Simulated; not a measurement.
`C[CH2][AlH][CH2]C` → `C[CH2][AlH][CH3]` + `[CH2]` (triplet) at 500 K and 1 bar (formal loss of a carbene).

Isolated molecules relaxed with PBE0-D4/def2-TZVP; ΔE leaves out vibrations. CCSD(T)/CBS is the MP2 limit (def2-TZVPP, def2-QZVPP) plus CCSD(T) − MP2 in def2-TZVPP, frozen cores. This one scheme is used for every species. Triplets are unrestricted, without spin–orbit coupling. Each species was taken in one conformer, which may not be the lowest.

```
            species  CCSD(T)/CBS energy (Eh)  H − E (kJ/mol)  S (J/(mol·K))
`C[CH2][AlH][CH2]C`               -400.84332           413.7          463.1
 `C[CH2][AlH][CH3]`               -361.58986           328.9          428.5
  `[CH2]` (triplet)                -39.09499            62.7          213.9
```

H − E and S are ideal-gas, rigid-rotor, harmonic terms from PBE0-D4/def2-TZVP, for one conformer and one mirror image of each species, with the whole ground term of open shells counted as degenerate. 1 Eh = 2625.50 kJ/mol, R = 8.31446 J/(mol·K).

**Question.** By hand: ΔE, ΔH, ΔS and ΔG.

**Answer.** ΔE = (-361.58986) + (-39.09499) − (-400.84332) = 0.15847 Eh = 416.1 kJ/mol. Δ(H − E) = 328.9 + 62.7 − 413.7 = -22.1, so ΔH = 394.0 kJ/mol. ΔS = 428.5 + 213.9 − 463.1 = 179.3 J/(mol·K). ΔG = 394.0 − 500 × (179.3)/1000 = 304.4 kJ/mol.

**Question.** By hand: the equilibrium constant, and the temperature at which ΔG would vanish if ΔH and ΔS stayed fixed.

**Answer.** log₁₀ K = −ΔG/(RT ln 10) = -31.8. ΔG = 0 at ΔH/ΔS = 2197 K.

The number of gas molecules changes by +1, which sets the sign of ΔS. A doubt of 5 kJ/mol in ΔE shifts log₁₀ K by 0.5 here. Other conformers and mirror images would add mixing entropy, several J/(mol·K) or more a flexible species. Modes under 60 cm⁻¹, often nearly free rotors, make the harmonic entropy too high. A triplet takes part, so the spin changes. These are equilibria of isolated gas molecules and say nothing of rates. Largest T1 diagnostic: 0.011 (customary marks: 0.02 for closed shells, 0.045 for open ones).

Wall times of runs on species here (3 to 16 atoms): PBE0-D4/def2-TZVPP single point (3 runs), 0.5 to 4.6 s each on 2 to 4 threads; CCSD(T)/def2-QZVPP single point, 5.5 s on 2 threads; PBE0-D4/def2-TZVP relaxation (3 runs), 2.4 to 31 s each on 2 to 4 threads; MP2/def2-QZVPP single point (2 runs), 16 to 42 s each on 4 threads; CCSD(T)/def2-TZVPP single point (3 runs), 1 s to 17 min each on 2 to 4 threads; PBE0-D4/def2-TZVP vibrational analysis (3 runs), 1.9 s to 5 min each on 2 to 4 threads. They ran on various AMD EPYC, Arm Neoverse and Intel Xeon processors. The hosts were shared, and the program was a development build.
